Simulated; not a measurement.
All-electron atom: Mg II in [Ne] 3s1. Calculated with a radial shooting solver on a logarithmic mesh with Libxc functionals: non-relativistic Kohn-Sham, Tao-Mo meta-GGA, spin-polarised, spherical densities, point nucleus; open shells are filled with parallel spins first; meta-GGA in the generalised Kohn-Sham scheme.

Unscreened Slater integrals over Kohn-Sham orbitals (hartree). They are taken over the spin-up orbitals. Empty in this configuration: 3p.

F0(3s,3s): 0.32406
F0(3s,2p): 0.42695
G1(3s,2p): 0.025492
F0(3s,2s): 0.42631
G0(3s,2s): 0.019571
F0(3s,1s): 0.45618
G0(3s,1s): 0.0082978
F0(3s,3p): 0.29112
G1(3s,3p): 0.19051
F0(2p,2p): 1.3439
F2(2p,2p): 0.60761
F0(2p,2s): 1.3186
G1(2p,2s): 0.79351
F0(2p,1s): 1.9226
G1(2p,1s): 0.23423
F0(2p,3p): 0.36010
F2(2p,3p): 0.047270
G0(2p,3p): 0.019776
G2(2p,3p): 0.018207
F0(2s,2s): 1.3067
F0(2s,1s): 1.8536
G0(2s,1s): 0.14082
F0(2s,3p): 0.35895
G1(2s,3p): 0.016037
F0(1s,1s): 7.2040
F0(1s,3p): 0.38452
G1(1s,3p): 0.011048
F0(3p,3p): 0.26717
F2(3p,3p): 0.13849

Run time: the run behind this needed 0.11 s (wall time) on one thread (processor not recorded).
